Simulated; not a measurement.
Cn, 112 electrons, occupied as [Hg] 5f14 6p5 6d10 7s2 7d1 (a chosen configuration; the ground configuration is not known).

Calculated with a radial shooting solver on a logarithmic mesh with Libxc functionals: Dirac Kohn-Sham, PBE, spin-unpolarised, spherical densities, finite nucleus; open shells fill j = l - 1/2 first; Fermi nuclear charge, rms radius 6.07 fm (estimated from 0.836 A^(1/3) + 0.57 fm).

Energy parts (eV):
total: -1288565.45
kinetic: 1838799.39
electron-nucleus: -3567143.10
Hartree: 458901.63
exchange-correlation: -19123.37

Orbitals (lengths in bohr, moments of r in powers of bohr):
orbital	occ.	eigenvalue (eV)	<1/r>	<r^2>	small-component weight
1s1/2	2	-191346.0	185.8	0.0001411	2.06e-01
2s1/2	2	-38873.47	49.81	0.002001	5.08e-02
2p1/2	2	-37913.16	50.57	0.001285	5.16e-02
2p3/2	4	-27072.45	28.75	0.002433	3.89e-02
3s1/2	2	-10412.30	17.44	0.01324	1.79e-02
3p1/2	2	-9931.902	17.52	0.01153	1.80e-02
3p3/2	4	-7312.634	11.72	0.01750	1.42e-02
3d3/2	4	-6548.629	11.62	0.01281	1.41e-02
3d5/2	6	-6100.958	10.76	0.01432	1.33e-02
4s1/2	2	-2973.394	7.409	0.05958	6.96e-03
4p1/2	2	-2736.341	7.347	0.05769	6.89e-03
4p3/2	4	-1990.806	5.376	0.08175	5.44e-03
4d3/2	4	-1619.563	5.208	0.07759	5.21e-03
4d5/2	6	-1499.113	4.900	0.08442	4.91e-03
4f5/2	6	-1011.922	4.686	0.07232	4.55e-03
4f7/2	8	-976.5145	4.572	0.07531	4.43e-03
5s1/2	2	-773.0956	3.418	0.2307	2.63e-03
5p1/2	2	-666.8733	3.321	0.2391	2.53e-03
5p3/2	4	-453.9062	2.557	0.3354	1.94e-03
5d3/2	4	-298.5382	2.353	0.3788	1.69e-03
5d5/2	6	-268.3739	2.226	0.4128	1.58e-03
5f5/2	6	-85.4743	1.854	0.5721	1.14e-03
5f7/2	8	-79.1379	1.806	0.6000	1.10e-03
6s1/2	2	-144.4456	1.518	0.9606	7.81e-04
6p1/2	2	-106.1593	1.408	1.097	6.87e-04
6p3/2	3	-61.7528	1.077	1.672	4.58e-04
6d3/2	4	-18.3782	0.8164	2.913	2.67e-04
6d5/2	6	-14.8556	0.7550	3.386	2.30e-04
7s1/2	2	-15.6805	0.5602	5.956	1.26e-04
7p1/2	0	-7.8633	0.4515	9.151	8.00e-05
7p3/2	0	-4.1489	0.3214	17.69	3.97e-05
7d3/2	1	-0.7158	0.1181	115.1	3.42e-06
7d5/2	0	-0.6903	0.1142	120.8	3.27e-06

The highest occupied level is 7d3/2 at -0.716 eV. The configuration is held as typed, so some empty levels lie below it. Summed over all electrons, <r^2> = 185.3 bohr^2, which gives a Langevin (diamagnetic) susceptibility term of -147 x 10^-6 cm^3/mol.

The calculation behind this needed 0.45 s of wall time on one thread of Intel Xeon Platinum 8259CL. The host was shared with other jobs.
